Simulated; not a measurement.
Reactions of BH₅OSi, SMILES `BO[SiH3]`.

Gas-phase electronic energies from the program, PBE0-D4/def2-TZVP geometries. CCSD(T)/CBS adds triple-zeta CCSD(T) − MP2 to the extrapolated MP2 energy (def2 sets, frozen cores). This one scheme is used for every species. Functionals use def2-TZVPP. B3LYP here is the variant with VWN-RPA as its local correlation; programs differ in this. Each species was taken in one conformer, which may not be the lowest.

```
                                                           reaction  B3LYP-D4 (kJ/mol)  PBE-D4 (kJ/mol)
                          `BO[SiH3]` + `CSCS` → `CSCS[SiH3]` + `BO`                 23                5
                          `BO[SiH3]` + `COCF` → `FCOBO[SiH3]` + CH₄               -227             -223
          `BO[SiH3]` + `CCNC(C)(C)C` → `BN(CC)C(C)(C)C` + `O[SiH3]`                 -9              -18
                        `BO[SiH3]` + `OBCCO` → `OCBO[SiH3]` + `CBO`                -43              -43
                      `BO[SiH3]` + `CSC(C)C` → `BO[SiH2]SC` + `CCC`               -104             -106
                                  `BO[SiH3]` + H₂ → BH₃ + `O[SiH3]`                130              131
`BO[SiH3]` + `[CH3][Al]1[CH2][O]1` → `[SiH3][Al]1[CH2][O]1` + `BOC`                157              133
              `BO[SiH3]` + `OCN[SiH3]` → `OC([SiH3])N[SiH3]` + `BO`                102               86
      `BO[SiH3]` + `[CH3][AlH][CH2]F` → `[CH3][AlH][SiH3]` + `BOCF`                104               80
  `BO[SiH3]` + `OB([SiH3])O[SiH3]` → `[SiH3]OBO[SiH3]` + `OB[SiH3]`                 -5               -5
```

Problem. Give the CCSD(T)/CBS values in the same order. (An estimate is asked.)

Solution. The program gave: 22, -228, -15, -39, -102, 126, 164, 104, 106, -5 kJ/mol.

Largest T1 diagnostic: 0.017, for `[SiH3][Al]1[CH2][O]1`.

Wall times of runs on species here (2 to 24 atoms): PBE0-D4/def2-TZVPP single point (29 runs), 0.05 to 6 s each on 2 to 4 threads, plus one NVIDIA H100 GPU for 2 of the runs; PBE0-D4/def2-TZVP vibrational analysis (22 runs), 0.15 s to 4.4 min each on 2 to 4 threads. They ran on various AMD EPYC and Arm Neoverse processors (where recorded). Some hosts and some GPUs were shared with other jobs. The program was a development build.
